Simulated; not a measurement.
A run on C2H6BN (`CN1BC1`) with other settings.

```yaml
crystal:
  periodic: [false, false, false]
  atoms:
    - {symbol: C, position_ang: [-0.449893, 1.246109, 0.410721]}
    - {symbol: N, position_ang: [-0.126916, 0.003990, -0.199673]}
    - {symbol: B, position_ang: [-0.151025, -0.981570, -1.107097]}
    - {symbol: C, position_ang: [0.755221, -1.108469, 0.159762]}
    - {symbol: H, position_ang: [-0.886180, 1.090194, 1.403068]}
    - {symbol: H, position_ang: [0.445646, 1.864815, 0.531475]}
    - {symbol: H, position_ang: [-1.168942, 1.787283, -0.207028]}
    - {symbol: H, position_ang: [-0.618794, -1.339329, -2.134242]}
    - {symbol: H, position_ang: [0.456128, -1.705397, 1.023512]}
    - {symbol: H, position_ang: [1.827855, -0.908825, 0.122502]}
basis:
  gaussian: {orbitals: def2-SVP}
hamiltonian: {xc: {name: HF}}
correlation: {method: ccsd_t}
```

```sh
$ dft run in.yaml --threads 2 --pin off --events-out ev --progress --plain --max-ram 4352MiB
```

It prints (some lines left out):

```
Functional definition: HF
888 factors; integrals over basis functions are off by at most 1.4e-3 eV
mean field evaluation 1: about -4302.7671 eV, gradient 2.8e1 eV
mean field evaluation 2: about -4302.7707 eV, gradient 2.8e1 eV
mean field evaluation 4: about -4305.0548 eV, gradient 4.3e0 eV
mean field evaluation 8: about -4305.1014 eV, gradient 1.1e-4 eV
mean field -4305.10139535 eV, -158.2095581766 hartree, gradient 1.6e-6 eV, S^2 0.000000; 0 other end points of the search recorded, 0 dependent functions left out
4 core orbitals not correlated: weight in the atoms' cores, before any rotation towards them, 1.000 or more for the frozen orbitals, at most 0.000 for the correlated occupied ones
reference -4305.10139535 eV, -158.2095581766 hartree; 11, 11 occupied and 71, 71 virtual orbitals, 888 factors
second order -14.44157490 eV of doubles, -0.00000000 eV of singles
cycle   1  -15.07519546 eV  change   -6.3e-1 eV  update   9.0e-2
cycle   2  -15.50697503 eV  change   -4.3e-1 eV  update   2.7e-2
cycle   3  -15.59861057 eV  change   -9.2e-2 eV  update   1.5e-2
cycle   4  -15.59187275 eV  change    6.7e-3 eV  update   4.9e-3
cycle   5  -15.59290350 eV  change   -1.0e-3 eV  update   2.2e-3
cycle   6  -15.59226197 eV  change    6.4e-4 eV  update   6.2e-4
cycle   7  -15.59208926 eV  change    1.7e-4 eV  update   1.8e-4
cycle   8  -15.59210836 eV  change   -1.9e-5 eV  update   5.1e-5
cycle   9  -15.59210334 eV  change    5.0e-6 eV  update   1.3e-5
perturbative correction -0.50996263 eV, -0.0187407810 hartree
Total energy: -4321.20346133 eV, -158.8012981868 hartree
```

Run time 3.3 s (2 threads of an Arm Neoverse V2 on a shared host); peak host memory 0.43 GiB.
